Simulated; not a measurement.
**One molecule, several partners**

Br⁻ beside different partners, each pair relaxed from a docking trial to one local arrangement, named by its closest contact against the van der Waals radii; a more strongly bound one may exist. Pairs that react, share a proton or have a doubtful reference are left out. Counterpoise interaction energies from the frozen fragments; negative means bound. Gas-phase electronic energies, without zero-point energy, by CCSD(T) at an estimated basis limit (MP2 extrapolated from triple and quadruple zeta, plus CCSD(T) − MP2 in triple zeta); the program, def2-TZVPPD and QZVPPD, frozen cores, on PBE0-D4/def2-TZVP (TZVPD for anions) structures. Extrapolation: Hartree–Fock as exp(−7.88 √X), correlation as X^−2.97.

| partner | closest contact, atom of Br⁻ first (Å) | interaction energy (kcal/mol) |
| --- | --- | --- |
| CH₃F (SMILES CF) | Br···C 3.40 | -8.86 |
| SiH₄ | Br···Si 3.15 | ? |
| H₂O | Br···H 2.33 | -13.40 |
| H₂ | Br···H 2.83 | -1.97 |
| CH₂F₂ (SMILES FCF) | Br···H 2.65 | -11.19 |
| CH₆Si (SMILES C[SiH3]) | Br···Si 3.52 | -8.52 |

Problem. What is the interaction energy with SiH₄? (Judge from chemistry; the value comes from the calculation.)

Solution. Computed: -9.22 kcal/mol. It counts from the two fragments frozen as in the pair.

Problem. Which of these pairs would not bind at these structures without electron correlation? (Judge from chemistry; the calculation decides.)

Solution. The calculation gives: None: Hartree–Fock already binds all of them.

T1 diagnostic: at most 0.013. The filled d shells of Br are correlated in sets not built for that, so values that involve them are less sure.

For scale, one of the runs: CCSD(T)/def2-TZVPPD, 244 basis functions, launched by `dft run in.yaml --threads 4 --pin off --events-out ev --progress --plain --max-ram 9574MiB`. Time: 100 s of wall clock on 4 CPU threads of an Arm Neoverse V2; the host was shared. Peak host memory: 4.7 GiB.
